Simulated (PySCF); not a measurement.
Match the calculated data to a structure.

All candidates are C11H12.

* 1H NMR: chemical shifts (computed TMS as zero) by class: 7.56 (2 H), 7.47 (2 H), 7.44 (1 H), 5.96 (1 H), 5.95 (1 H), 1.62 (3 H), 1.44 (1 H), 1.20 (1 H) ppm [GIAO PBE0/pcSseg-1]
* Rotational structure: rotational constants A, B, C: 2.209, 0.811, 0.664 GHz [GFN2-xTB]
* Dipole: 0.49 D [PBE0/pcSseg-1]
* 13C NMR: chemical shifts (computed TMS as zero) by class: 155.3 (1 C), 151.7 (1 C), 133.6 (2 C), 130.6 (1 C), 130.5 (2 C), 109.5 (1 C), 26.1 (1 C), 25.1 (1 C), 23.7 (1 C) ppm [GIAO PBE0/pcSseg-1]

The electronic properties come from PySCF, for the isolated species, density fitting. Levels stand in brackets. Geometry: GFN2-xTB, one conformer, isolated molecule. NMR classes are plain means over equivalent atoms (diastereotopic ones count apart unless rotation or inversion swaps them), as if these changed places fast.

Problem. Which candidate is it?
A. `C=Cc1cccc2c1[C@@H](C)C2`
B. `C=C1C=CC=C(C2CC2)C=C1`
C. `C=C1C[C@]1(C)c1ccccc1`
D. `C=CC#C/C=C/C#CC(C)C`
E. `C=C[C@@H](C)c1cccc2c1C2`

Solution. C. It is `C=C1C[C@]1(C)c1ccccc1`. Numbering: `[CH2:1]=[C:2]1[CH2:3][C@:4]1([CH3:5])[c:6]1[cH:7][cH:8][cH:9][cH:10][cH:11]1`. Its formula, C11H12, gives 6 degrees of unsaturation: 2 rings and 4 π bonds in the structure found (Kekulé form). 11 carbons fall into 9 classes; from least to most shielded: fully substituted alkene carbon [C2] (155.3 ppm), substituted aromatic carbon [C6] (151.7 ppm), aromatic CH carbon [C8/C10] (133.6 ppm, 2 C), aromatic CH carbon [C9] (130.6 ppm), aromatic CH carbon [C7/C11] (130.5 ppm, 2 C), terminal =CH2 carbon [C1] (109.5 ppm), allylic carbon [C3] (26.1 ppm), benzylic-type carbon [C4] (25.1 ppm), methyl carbon [C5] (23.7 ppm). Hydrogen classes from least to most shielded: 2 H on the meta carbons, C8/C10 (7.56 ppm), 2 H on the ortho carbons, C7/C11 (7.47 ppm), 1 H on the para carbon, C9 (7.44 ppm), 1 H on a terminal =CH2 carbon, C1 (5.96 ppm), 1 H on a terminal =CH2 carbon, C1 (5.95 ppm), 3 H on a methyl carbon, C5 (1.62 ppm, a mean of values up to 1.3 ppm apart in this geometry), 1 H on an allylic carbon, C3 (1.44 ppm), 1 H on an allylic carbon, C3 (1.20 ppm). The optimised geometry has point group C1 and is an asymmetric top.

The others, at the same levels:
- `C=C[C@@H](C)c1cccc2c1C2` fails: it has 11 carbon classes against 9; its computed 13C shifts are 152.1 (1 C), 139.8 (1 C), 135.2 (1 C), 133.5 (1 C), 133.4 (1 C), 127.6 (1 C), 119.5 (1 C), 116.2 (1 C), 49.0 (1 C), 28.6 (1 C), 22.2 (1 C) ppm, 1H shifts are 7.38 (1 H), 7.37 (1 H), 7.18 (1 H), 6.87 (1 H), 5.46 (1 H), 5.33 (1 H), 3.45 (1 H), 3.39 (1 H), 3.32 (1 H), 1.29 (3 H) ppm and rotational constant A is 1.936 GHz (against 2.209 GHz).
- `C=Cc1cccc2c1[C@@H](C)C2` fails: it has 11 carbon classes against 9; its computed 13C shifts are 154.5 (1 C), 149.3 (1 C), 140.2 (1 C), 136.3 (1 C), 133.0 (1 C), 127.7 (1 C), 126.4 (1 C), 119.5 (1 C), 39.6 (1 C), 38.0 (1 C), 22.4 (1 C) ppm, 1H shifts are 7.80 (1 H), 7.50 (1 H), 7.23 (1 H), 7.02 (1 H), 6.17 (1 H), 5.62 (1 H), 3.63 (1 H), 3.42 (1 H), 2.64 (1 H), 1.39 (3 H) ppm and rotational constant A is 1.496 GHz (against 2.209 GHz).
- `C=C1C=CC=C(C2CC2)C=C1` fails: it has 10 carbon classes against 9; its computed 13C shifts are 157.0 (1 C), 154.0 (1 C), 147.7 (1 C), 144.2 (1 C), 138.5 (1 C), 133.5 (1 C), 126.3 (1 C), 113.0 (1 C), 20.5 (1 C), 15.1 (2 C) ppm, 1H shifts are 6.02 (1 H), 5.87 (1 H), 5.63 (1 H), 5.46 (1 H), 4.69 (1 H), 4.43 (1 H), 4.43 (1 H), 0.83 (2 H), 0.81 (1 H), 0.37 (2 H) ppm and rotational constant A is 2.975 GHz (against 2.209 GHz).
- `C=CC#C/C=C/C#CC(C)C` fails: it has 10 carbon classes against 9; its computed 13C shifts are 136.0 (1 C), 131.4 (1 C), 128.7 (1 C), 125.2 (1 C), 116.1 (1 C), 105.6 (1 C), 100.8 (1 C), 87.4 (1 C), 25.3 (2 C), 24.7 (1 C) ppm, 1H shifts are 6.37 (1 H), 6.29 (1 H), 6.27 (1 H), 6.01 (1 H), 5.82 (1 H), 2.80 (1 H), 1.27 (6 H) ppm and rotational constant A is 4.926 GHz (against 2.209 GHz).

Each candidate is one conformer, not necessarily the lowest. The conformers computed, where there is a choice (atom-mapped SMILES and torsion angles):
- `[CH2:1]=[C:2]1[CH2:3][C@:4]1([CH3:5])[c:6]1[cH:7][cH:8][cH:9][cH:10][cH:11]1`: C3–C4–C6–C7 128°
- `[CH2:1]=[CH:2][C@@H:3]([CH3:4])[c:5]1[cH:6][cH:7][cH:8][c:9]2[c:10]1[CH2:11]2`: C1–C2–C3–C4 120°, C2–C3–C5–C6 153°
- `[CH2:1]=[CH:2][c:3]1[cH:4][cH:5][cH:6][c:7]2[c:8]1[C@@H:9]([CH3:10])[CH2:11]2`: C1–C2–C3–C4 16°
- `[CH2:1]=[C:2]1[CH:3]=[CH:4][CH:5]=[C:6]([CH:7]2[CH2:8][CH2:9]2)[CH:10]=[CH:11]1`: C5–C6–C7–C8 -36°

Timing: 5 timed runs behind this (PBE0/pcSseg-1 NMR shielding; inputs of 23 atoms) took 42 s to 3.3 min of wall time each (median 57 s), on one thread of Intel Xeon at 2.5 GHz (where recorded). Some hosts were shared, so the times are rough.
